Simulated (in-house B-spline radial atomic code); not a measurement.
RPA and G0W0 for Lv4+, [Rn] 5f14 6d10 7s2, as one setting changes: the highest l of the empty states. Start: Hartree-Fock. A dash marks a level of low quasi-particle weight. Computed with a B-spline radial code for spherical atoms: all electrons, scalar-relativistic (spin-free one-electron X2C), finite nucleus, each spin shell either full or empty, empty states to the listed l with an (l + 1/2)⁻⁴ tail; G0W0 by contour deformation at full frequency.

The configuration is carried over from the isoelectronic series.

Without the two-electron picture change, the correlation of inner shells comes somewhat too large for so heavy an element.

```tsv
highest l of the empty states	RPA summed (Eh)	RPA extrapolated (Eh)	G0W0 level (eV)
5	-8.7874	-10.702	7s -62.86
6	-9.5082	-10.746	7s -62.85
7	-9.9065	-10.721	7s -62.86
8	-10.139	-10.691	7s -62.85
9	?	?	?
10	?	?	?
11	-10.421	-10.608	7s -62.84
```

Q: What belongs in the row for 10?

A: RPA summed (Eh): -10.365; RPA extrapolated (Eh): -10.628; G0W0 level (eV): 7s -62.84.

Q: What belongs in the row for 9?

A: RPA summed (Eh): -10.278; RPA extrapolated (Eh): -10.654; G0W0 level (eV): 7s -62.84.

Run times: 7 timed runs behind this needed 6.5 to 13 s of wall time each (median 9.7 s), on one thread (processor not recorded).
